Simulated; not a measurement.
Species: neutral uranium. Configuration: [Rn] 5f3 6d1 7p2 (not the ground configuration).

Method: Dirac Kohn-Sham, PBEsol, spin-unpolarised, spherical densities, finite nucleus; open shells fill j = l - 1/2 first; Fermi nuclear charge, rms radius 5.8571 fm; computed with a radial shooting solver on a logarithmic mesh with Libxc functionals.

Energy parts (hartree):
total: -28057.8370
kinetic: 34303.2119
electron-nucleus: -72356.2467
Hartree: 10466.5904
exchange-correlation: -471.3925

Orbitals (lengths in bohr, moments of r in powers of bohr):
orbital  occ.  eigenvalue (hartree)   <1/r>
1s1/2       2             -4248.590   122.4
2s1/2       2             -793.6046   30.95
2p1/2       2             -766.1527   30.94
2p3/2       4             -625.5975   22.79
3s1/2       2             -200.3625   11.27
3p1/2       2             -187.6813   11.18
3p3/2       4             -155.3019   9.028
3d3/2       4             -134.8787   8.933
3d5/2       6             -128.3044   8.497
4s1/2       2             -51.06568   4.830
4p1/2       2             -45.31647   4.724
4p3/2       4             -36.87198   3.981
4d3/2       4             -27.62321   3.802
4d5/2       6             -26.06928   3.649
4f5/2       6             -13.91279   3.382
4f7/2       8             -13.50800   3.325
5s1/2       2             -11.38060   2.143
5p1/2       2              -9.14238   2.032
5p3/2       4              -7.14239   1.757
5d3/2       4              -3.84956   1.533
5d5/2       6              -3.55321   1.476
6s1/2       2              -1.80928  0.9024
6p1/2       2              -1.16305  0.7985
6p3/2       4              -0.83625  0.6838
5f5/2       3              -0.19564  0.9214
5f7/2       0              -0.16513  0.8941
6d3/2       1              -0.14784  0.4305
6d5/2       0              -0.12767  0.4048
7p1/2       2              -0.09131  0.2438
7p3/2       0              -0.06647  0.2110

The highest occupied level is 7p1/2 at -2.485 eV. The configuration is held as typed, so some empty levels lie below it. The electron density at the nucleus is 6.126e+06 e/bohr^3. Summed over all electrons, <r^2> = 123.3 bohr^2, which gives a Langevin (diamagnetic) susceptibility term of -97.7 x 10^-6 cm^3/mol. The density falls to 0.001 e/bohr^3 at r = 5.72 bohr.

Timing: the calculation behind this took 0.18 s (wall time) on one thread (processor not recorded).
